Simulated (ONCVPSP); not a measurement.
**lawrencium (Lr), ONCV: configuration errors across variants**

```
Element                 : Lr
Generator               : ONCVPSP 4.0.1
Type                    : optimised norm-conserving Vanderbilt (ONCV)
Functional              : PBE
Relativity              : scalar-relativistic
Frozen core             : [Xe] 4f14 5d10
Valence charge          : 25
Reference configuration : 5f14 6s2 6p6 7s1.5 (charge +1.5)
Partial waves           : 6s+7s: rc 1.85 bohr, ncon 4, nbas 7, qcut 5.8 1/bohr, 2 projectors; 6p: rc 1.90 bohr, ncon 4, nbas 7, qcut 6.2 1/bohr, 2 projectors, debl 1.6 Ha; d scattering state at 0.12 Ha: rc 2.05 bohr, ncon 5, nbas 8, qcut 4.6 1/bohr, 2 projectors, debl 1.1 Ha; 5f: rc 1.00 bohr, ncon 3, nbas 7, qcut 12 1/bohr, 3 projectors, debl 1.2 Ha
Local potential         : polynomial inside 0.85 bohr (lpopt 5, dvloc0 1 Ha)
Core correction         : Teter function, fcfact 6, rcfact 1.05
```

In the d channel the program set the typed energies aside and used 0.050, 1.150 Ha.

All-electron excitation energies from the reference (eV): (1) 5f14 6s2 6p6 7s2 7p1 -10.420; (2) 5f14 6s2 6p6 7s2 -6.559; (3) 5f14 6s2 6p6 7s1 8.259; (4) 5f14 6s1 6p6 7s2 7p1 69.505.

1 further variants failed, have other tests or another functional or relativity, and are left out.

A true bound ghost makes a file unfit for plane-wave use even where its test errors are small: the radial tests pick states by their node count and pass the ghost by.

Errors AE − PS in meV (a dash: test not solved or not reliable):

```csv
change,(1),(2),(3),(4),bound ghosts,GHOST(+) flags above zero
base,+6.5,+4.0,-5.0,-152,"s, p, d","s, f"
"all radii but the core radius scaled by about 0.79 (s 1.46, p 1.50, d 1.62, f 0.80 bohr); local potential polynomial inside 0.68 bohr (lpopt 5, dvloc0 1 Ha)",+6.4,+4.0,-4.9,-106,"s, p, d, f","s, p, d, f"
s: qcut 4.2; p: qcut 4.5; d: qcut 3.3; f: qcut 8.6,+6.6,+3.9,-5.2,-227,"s, p, f, d",none
"local potential polynomial inside 0.85 bohr (lpopt 5, dvloc0 8.5 Ha)",+6.5,+4.0,-5.0,-152,"s, p, f",d
s: rc 2.34,+6.6,+4.0,-5.2,-337,"s, p, d",f
```

Question: Give the same row for: local potential polynomial inside 0.80 bohr (lpopt 5, dvloc0 0 Ha).

Answer: +6.5, +4.0, -5.0, -151; bound ghosts: s, p, d; GHOST(+) flags above zero: s.

Time and hardware: 6 timed runs behind this took 7.5 to 7.7 s of wall time each (median 7.5 s), on one thread (processor not recorded).
